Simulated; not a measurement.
Species: Fl I. Configuration: [Rn] 5f14 6d10 7p2 7d2 (a chosen configuration; the ground configuration is not known).

All-electron calculation, Dirac Kohn-Sham, RPBE, spin-unpolarised, spherical densities, point nucleus; open shells fill j = l - 1/2 first. Program: a radial shooting solver on a logarithmic mesh with Libxc functionals.

Energy parts (eV):
total: -1359531.37
kinetic: 2048285.50
electron-nucleus: -3866594.74
Hartree: 478782.95
exchange-correlation: -20005.09

Orbitals (lengths in bohr, moments of r in powers of bohr; <r^-3> diverges for s and p1/2; r(90%) holds 90 % of the orbital's charge):
orbital  occ.  eigenvalue (eV)  r(90%)  <r^-3>   <1/r>  small-component weight
1s1/2       2        -202992.6  0.0180       -   203.5                2.20e-01
2s1/2       2        -41650.49  0.0626       -   54.78                5.45e-02
2p1/2       2        -40321.95  0.0527       -   54.23                5.46e-02
2p3/2       4        -28214.94  0.0713   79390   29.37                4.03e-02
3s1/2       2        -11201.94   0.153       -   18.86                1.91e-02
3p1/2       2        -10623.51   0.146       -   18.62                1.90e-02
3p3/2       4        -7683.710   0.180   21780   12.00                1.48e-02
3d3/2       4        -6897.456   0.159    3950   11.90                1.47e-02
3d5/2       6        -6412.076   0.167    2584   10.98                1.38e-02
4s1/2       2        -3234.864   0.317       -   7.927                7.46e-03
4p1/2       2        -2964.271   0.315       -   7.761                7.34e-03
4p3/2       4        -2121.709   0.377    6441   5.522                5.71e-03
4d3/2       4        -1737.768   0.373    1147   5.354                5.47e-03
4d5/2       6        -1605.852   0.389   722.0   5.026                5.15e-03
4f5/2       6        -1102.708   0.370   197.6   4.815                4.79e-03
4f7/2       8        -1063.676   0.377   178.2   4.693                4.66e-03
5s1/2       2        -861.8915   0.613       -   3.640                2.85e-03
5p1/2       2        -742.8880   0.628       -   3.505                2.72e-03
5p3/2       4        -498.8514   0.750    1859   2.641                2.06e-03
5d3/2       4        -336.2031   0.804   301.0   2.441                1.82e-03
5d5/2       6        -302.4501   0.840   185.4   2.305                1.69e-03
6s1/2       2        -171.7788    1.24       -   1.626                8.76e-04
6p1/2       2        -128.5782    1.33       -   1.502                7.71e-04
5f5/2       6        -109.5744   1.000   38.51   1.948                1.26e-03
5f7/2       8        -102.2166    1.02   34.13   1.897                1.21e-03
6p3/2       4         -75.5351    1.66   377.1   1.133                5.09e-04
6d3/2       4         -27.9045    2.15   41.32  0.8878                3.19e-04
6d5/2       6         -23.4441    2.31   23.90  0.8260                2.79e-04
7p1/2       2         -12.9448    3.56       -  0.5267                1.14e-04
7p3/2       0          -6.9965    4.87   37.98  0.3834                6.18e-05
7d3/2       2          -1.1863    10.2   1.015  0.1834                1.14e-05
7d5/2       0          -1.0769    10.7  0.5957  0.1729                1.01e-05

The highest occupied level is 7d3/2 at -1.186 eV. The configuration is held as typed, so some empty levels lie below it. Summed over all electrons, <r^2> = 168.7 bohr^2, which gives a Langevin (diamagnetic) susceptibility term of -134 x 10^-6 cm^3/mol. The density falls to 0.001 e/bohr^3 at r = 5.33 bohr.

Timing: the run behind this took 0.35 s of wall time on one thread (processor not recorded).
